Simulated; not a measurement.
Relaxation of Cu(THT)(OtBu) (C8H17CuOS) with RKS PBE-D4/def2-SVP.

```sh
$ dft run in.yaml --threads 2 --pin off --events-out ev --progress --plain --max-ram 22528MiB --backend cuda --devices 0, --max-vram 18GiB
```

```yaml
crystal:
  periodic: [false, false, false]
  atoms:
    - {symbol: Cu, position_ang: [-0.037200, -0.238260, 0.263150]}
    - {symbol: S, position_ang: [0.033270, -0.128340, 2.414170]}
    - {symbol: C, position_ang: [-0.439090, 1.639580, 2.712300]}
    - {symbol: C, position_ang: [0.836070, 2.380920, 3.091930]}
    - {symbol: C, position_ang: [1.986720, 1.685090, 2.372180]}
    - {symbol: C, position_ang: [1.819930, 0.211500, 2.686530]}
    - {symbol: H, position_ang: [-1.185480, 1.650110, 3.504000]}
    - {symbol: H, position_ang: [-0.876830, 2.020790, 1.793240]}
    - {symbol: H, position_ang: [0.761220, 3.431220, 2.812330]}
    - {symbol: H, position_ang: [0.994670, 2.320550, 4.170310]}
    - {symbol: H, position_ang: [1.903780, 1.840460, 1.293220]}
    - {symbol: H, position_ang: [2.956260, 2.051360, 2.709530]}
    - {symbol: H, position_ang: [2.401010, -0.445210, 2.046080]}
    - {symbol: H, position_ang: [2.032710, -0.004810, 3.733760]}
    - {symbol: O, position_ang: [0.011970, -0.184080, -1.485150]}
    - {symbol: C, position_ang: [-0.720090, -1.052740, -2.284880]}
    - {symbol: C, position_ang: [-2.233350, -0.885120, -2.038390]}
    - {symbol: C, position_ang: [-0.412880, -0.725120, -3.755950]}
    - {symbol: C, position_ang: [-0.334470, -2.519530, -2.005760]}
    - {symbol: H, position_ang: [-2.807580, -1.554480, -2.674490]}
    - {symbol: H, position_ang: [-2.462210, -1.102330, -0.993730]}
    - {symbol: H, position_ang: [-2.525740, 0.141540, -2.247350]}
    - {symbol: H, position_ang: [-0.671760, 0.310910, -3.957680]}
    - {symbol: H, position_ang: [-0.975440, -1.373030, -4.423360]}
    - {symbol: H, position_ang: [0.650160, -0.853370, -3.941820]}
    - {symbol: H, position_ang: [-0.552910, -2.766730, -0.965620]}
    - {symbol: H, position_ang: [0.731770, -2.654300, -2.173570]}
    - {symbol: H, position_ang: [-0.884520, -3.196590, -2.655000]}
basis:
  gaussian: {orbitals: def2-SVP}
hamiltonian: {xc: pbe, dispersion: d4}
scf: {lower_state_search: "off"}
output: {orbitals: {seedname: orbitals}}
relax: {f_tol: 0.03, max_steps: 70}
```

Hardware: 2 threads of AMD EPYC 7R13 on a shared host and a share (18 GiB) of an NVIDIA H100 80GB HBM3. Wall time 12 s, peak host memory 0.95 GiB.

Positions (Å) and forces (eV/Å) at steps 1, 2, 3, 4, 5 of 5:

```xyz
28
step=1 energy=-66055.6528 eV
Cu   -0.037   -0.238    0.263   -0.036   -0.039    0.847
S     0.033   -0.128    2.414   -0.252   -0.475   -0.150
C    -0.439    1.640    2.712    0.266    0.017    0.208
C     0.836    2.381    3.092    0.038   -0.345   -0.393
C     1.987    1.685    2.372   -0.271   -0.131    0.378
C     1.820    0.211    2.687   -0.153    0.379   -0.097
H    -1.185    1.650    3.504   -0.494    0.051    0.415
H    -0.877    2.021    1.793   -0.312    0.180   -0.524
H     0.761    3.431    2.812   -0.053    0.651   -0.079
H     0.995    2.321    4.170    0.090    0.036    0.609
H     1.904    1.840    1.293    0.031    0.085   -0.592
H     2.956    2.051    2.710    0.612    0.234    0.137
H     2.401   -0.445    2.046    0.324   -0.481   -0.371
H     2.033   -0.005    3.734    0.217   -0.156    0.594
O     0.012   -0.184   -1.485    0.304    0.378   -0.676
C    -0.720   -1.053   -2.285   -0.253   -0.313   -0.088
C    -2.233   -0.885   -2.038    0.695   -0.063   -0.134
C    -0.413   -0.725   -3.756   -0.128   -0.136    0.664
C    -0.334   -2.520   -2.006   -0.166    0.674   -0.150
H    -2.808   -1.554   -2.674   -0.525   -0.435   -0.403
H    -2.462   -1.102   -0.994   -0.145   -0.149    0.630
H    -2.526    0.142   -2.247   -0.215    0.678   -0.107
H    -0.672    0.311   -3.958   -0.167    0.698   -0.166
H    -0.975   -1.373   -4.423   -0.343   -0.402   -0.536
H     0.650   -0.853   -3.942    0.717   -0.076   -0.158
H    -0.553   -2.767   -0.966   -0.146   -0.161    0.631
H     0.732   -2.654   -2.174    0.705   -0.109   -0.085
H    -0.885   -3.197   -2.655   -0.338   -0.591   -0.404
28
step=2 energy=-66055.8115 eV
Cu   -0.044   -0.242    0.260   -0.014   -0.014    0.520
S     0.039   -0.121    2.416   -0.135   -0.270   -0.061
C    -0.443    1.654    2.734    0.087    0.109    0.025
C     0.842    2.400    3.107    0.044   -0.103   -0.074
C     2.011    1.699    2.406   -0.138   -0.044    0.047
C     1.835    0.216    2.703    0.053    0.149    0.006
H    -1.202    1.668    3.532   -0.124    0.000    0.120
H    -0.893    2.033    1.804   -0.101    0.048   -0.142
H     0.765    3.464    2.826   -0.008    0.187   -0.020
H     0.996    2.353    4.200    0.016    0.030    0.186
H     1.952    1.860    1.313    0.031    0.035   -0.166
H     2.991    2.067    2.757    0.160    0.071    0.050
H     2.415   -0.452    2.049    0.082   -0.133   -0.102
H     2.060   -0.018    3.759    0.045   -0.070    0.165
O    -0.003   -0.195   -1.507    0.125    0.156   -0.416
C    -0.738   -1.073   -2.308   -0.124   -0.147   -0.114
C    -2.254   -0.898   -2.059    0.265   -0.035   -0.053
C    -0.418   -0.730   -3.778   -0.057   -0.066    0.220
C    -0.340   -2.540   -2.024   -0.073    0.258   -0.061
H    -2.863   -1.554   -2.706   -0.155   -0.107   -0.102
H    -2.479   -1.135   -1.003   -0.060   -0.046    0.180
H    -2.541    0.151   -2.243   -0.051    0.174   -0.018
H    -0.681    0.321   -3.976   -0.044    0.192   -0.051
H    -0.972   -1.377   -4.479   -0.084   -0.102   -0.167
H     0.663   -0.850   -3.958    0.196   -0.015   -0.046
H    -0.572   -2.785   -0.972   -0.041   -0.063    0.184
H     0.747   -2.663   -2.172    0.184   -0.026   -0.015
H    -0.871   -3.253   -2.679   -0.080   -0.168   -0.099
28
step=3 energy=-66055.8345 eV
Cu   -0.049   -0.244    0.263   -0.014   -0.016    0.134
S     0.041   -0.121    2.420   -0.029   -0.035   -0.023
C    -0.438    1.665    2.744   -0.052    0.099    0.020
C     0.849    2.414    3.121   -0.001   -0.041   -0.007
C     2.022    1.708    2.426   -0.001   -0.011    0.001
C     1.843    0.221    2.716    0.089    0.011    0.005
H    -1.199    1.676    3.547    0.004   -0.008   -0.006
H    -0.899    2.045    1.813    0.010   -0.008    0.010
H     0.776    3.484    2.839   -0.001   -0.012   -0.006
H     0.997    2.375    4.221   -0.001   -0.002   -0.018
H     1.982    1.876    1.327   -0.004   -0.003    0.025
H     3.004    2.076    2.790   -0.001   -0.009   -0.001
H     2.422   -0.451    2.054    0.000    0.010    0.006
H     2.068   -0.030    3.774   -0.011    0.009   -0.017
O    -0.015   -0.200   -1.526    0.034    0.047   -0.128
C    -0.750   -1.085   -2.329   -0.051   -0.064   -0.003
C    -2.264   -0.911   -2.073    0.017    0.017   -0.006
C    -0.424   -0.737   -3.797   -0.006   -0.009    0.018
C    -0.345   -2.547   -2.035    0.015    0.021   -0.008
H    -2.894   -1.549   -2.730    0.013    0.007    0.009
H    -2.490   -1.168   -1.015   -0.001    0.003   -0.018
H    -2.547    0.150   -2.232    0.001   -0.017    0.001
H    -0.693    0.320   -3.995    0.002   -0.009   -0.002
H    -0.968   -1.384   -4.517    0.005    0.007    0.016
H     0.665   -0.847   -3.973   -0.011    0.002    0.003
H    -0.590   -2.793   -0.978    0.004    0.000   -0.014
H     0.751   -2.661   -2.163   -0.014   -0.003    0.000
H    -0.858   -3.282   -2.692    0.005    0.014    0.009
28
step=4 energy=-66055.8356 eV
Cu   -0.051   -0.242    0.264   -0.008   -0.010    0.016
S     0.040   -0.118    2.421   -0.026   -0.045   -0.016
C    -0.441    1.670    2.746    0.029    0.020   -0.002
C     0.850    2.411    3.122   -0.003    0.017    0.011
C     2.024    1.707    2.429   -0.009   -0.008   -0.004
C     1.847    0.219    2.717    0.013    0.022    0.006
H    -1.203    1.679    3.549    0.011   -0.006   -0.002
H    -0.900    2.050    1.814    0.006   -0.007    0.002
H     0.779    3.482    2.840    0.005   -0.002    0.002
H     0.996    2.373    4.222   -0.002   -0.001   -0.004
H     1.985    1.876    1.331    0.001    0.000    0.004
H     3.006    2.074    2.795   -0.008    0.003    0.001
H     2.426   -0.451    2.056   -0.011    0.003   -0.001
H     2.069   -0.031    3.775   -0.007    0.000   -0.005
O    -0.016   -0.195   -1.531    0.020    0.027   -0.015
C    -0.751   -1.085   -2.330   -0.014   -0.015   -0.005
C    -2.264   -0.910   -2.076    0.008   -0.006    0.007
C    -0.428   -0.741   -3.799    0.002    0.001   -0.004
C    -0.341   -2.545   -2.035   -0.004    0.009    0.007
H    -2.892   -1.551   -2.731    0.004    0.002    0.003
H    -2.493   -1.165   -1.017   -0.003    0.001   -0.004
H    -2.548    0.150   -2.238    0.005   -0.007    0.000
H    -0.699    0.315   -4.001    0.001   -0.007   -0.001
H    -0.971   -1.392   -4.515    0.002    0.002    0.004
H     0.661   -0.849   -3.975   -0.006    0.001    0.000
H    -0.582   -2.791   -0.978    0.002   -0.001   -0.003
H     0.754   -2.658   -2.168   -0.008    0.003   -0.001
H    -0.856   -3.281   -2.690    0.001    0.004    0.004
28
step=5 energy=-66055.8360 eV
Cu   -0.053   -0.242    0.263   -0.003   -0.002   -0.018
S     0.037   -0.120    2.419    0.004    0.005   -0.001
C    -0.440    1.671    2.745    0.004    0.004    0.001
C     0.851    2.411    3.124   -0.006   -0.004    0.001
C     2.024    1.706    2.431   -0.006   -0.008   -0.001
C     1.845    0.219    2.716    0.004   -0.001   -0.001
H    -1.202    1.679    3.547    0.000    0.000   -0.001
H    -0.897    2.051    1.813    0.000    0.000   -0.002
H     0.781    3.482    2.843   -0.001    0.001    0.001
H     0.996    2.371    4.224    0.000    0.000    0.003
H     1.986    1.877    1.333    0.001    0.002   -0.005
H     3.005    2.072    2.798    0.000   -0.001    0.000
H     2.423   -0.452    2.054   -0.001   -0.001   -0.001
H     2.065   -0.034    3.774   -0.001   -0.003    0.002
O    -0.016   -0.190   -1.534    0.012    0.018    0.014
C    -0.751   -1.084   -2.331   -0.005   -0.006    0.007
C    -2.263   -0.911   -2.075    0.002   -0.003    0.000
C    -0.430   -0.743   -3.800    0.000    0.000   -0.002
C    -0.339   -2.541   -2.033    0.000    0.002    0.001
H    -2.890   -1.554   -2.729   -0.003   -0.002   -0.001
H    -2.492   -1.162   -1.017    0.000   -0.001    0.003
H    -2.549    0.148   -2.240   -0.001    0.002    0.000
H    -0.703    0.312   -4.006   -0.001   -0.001   -0.001
H    -0.972   -1.397   -4.514    0.000   -0.001   -0.003
H     0.659   -0.849   -3.978    0.001    0.000   -0.001
H    -0.577   -2.786   -0.975    0.000    0.000    0.003
H     0.756   -2.654   -2.168    0.002    0.000    0.000
H    -0.855   -3.279   -2.684   -0.001   -0.003    0.000
```
